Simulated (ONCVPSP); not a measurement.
# PBE ONCV dataset for Bi (Z = 83), non-relativistic all-electron reference.

Input for ONCVPSP 4.0.1:

```
# ATOM AND REFERENCE CONFIGURATION
# atsym  z   nc   nv     iexc    psfile
  Bi 83.00   12    3        4      upf
#
#   n    l    f
    1    0    2.00
    2    0    2.00
    2    1    6.00
    3    0    2.00
    3    1    6.00
    3    2   10.00
    4    0    2.00
    4    1    6.00
    4    2   10.00
    4    3   14.00
    5    0    2.00
    5    1    6.00
    5    2   10.00
    6    0    2.00
    6    1    3.00
#
# PSEUDOPOTENTIAL AND OPTIMIZATION
# lmax
    2
#
#   l,   rc,      ep,       ncon, nbas, qcut
    0    1.60    0.00    4    7    4.60
    1    2.15    0.00    3    7    4.50
    2    1.90    0.00    4    8    7.90
#
# LOCAL POTENTIAL
# lloc, lpopt,  rc(5),   dvloc0
    4    5    1.45    4.00
#
# VANDERBILT-KLEINMAN-BYLANDER PROJECTORs
# l, nproj, debl
    0    2    3.50
    1    2    4.00
    2    2    1.70
#
# MODEL CORE CHARGE
# icmod, fcfact, rcfact
    3    4.25    1.10
#
# LOG DERIVATIVE ANALYSIS
# epsh1, epsh2, depsh
   -3.00    5.00    0.02
#
# OUTPUT GRID
# rlmax, drl
    6.00    0.01
#
# TEST CONFIGURATIONS
# ncnf
    4
# nvcnf
#   n    l    f
    3
    5    2   10.00
    6    0    2.00
    6    1    2.00
#
    3
    5    2   10.00
    6    0    2.00
    6    1    1.00
#
    3
    5    2   10.00
    6    0    2.00
    6    1    0.00
#
    3
    5    2   10.00
    6    0    1.00
    6    1    3.00
#
```

Command:

```bash
oncvpspnr.x < Bi.dat > Bi.out
```

Resulting log (shortened: citation, most of the input echo, consistency checks and plot data are left out):

```
ONCVPSP  (Optimized Norm-Conservinng Vanderbilt PSeudopotential)
scalar-relativistic version 4.0.1

#   n    l    f        energy (Ha)
    1    0    2.00    -2.9775296E+03
    2    0    2.00    -5.0320930E+02
    2    1    6.00    -4.8482926E+02
    3    0    2.00    -1.2067129E+02
    3    1    6.00    -1.1190095E+02
    3    2   10.00    -9.5530883E+01
    4    0    2.00    -2.7115807E+01
    4    1    6.00    -2.3244692E+01
    4    2   10.00    -1.6090060E+01
    4    3   14.00    -6.3700176E+00
    5    0    2.00    -4.6127287E+00
    5    1    6.00    -3.2928620E+00
    5    2   10.00    -1.1365806E+00
    6    0    2.00    -4.1720219E-01
    6    1    3.00    -1.7414860E-01

Reference configufation results
  iterations    23
  all-electron total energy (Ha)   -2.00992556D+04

Begin loop to  construct optimized pseudo wave functions
and semi-local pseudopoentials for all angular momenta

   Wellstate for l =  0  n =  8
     eigenvalue =   3.0828
     asymptotic potential =   3.5828
     half-point radius =  3.3659

Calculating optimized projector #   1

 for l=   0

    Fraction of norm inside rc  0.120877
    Optimizing pswf for qcut=   4.60 a_B^-1,  ecut=  10.60 Ha

optimize: ERROR ps0norm > uunorm, code will stop
```

oncvpspnr.x prints “scalar-relativistic version” in its banner although the run is non-relativistic.

The run stopped because the continuity conditions at rc already need more norm inside rc than the all-electron wave has, so norm conservation cannot be met.

The run took about 0.3 s on one core of a shared server CPU.
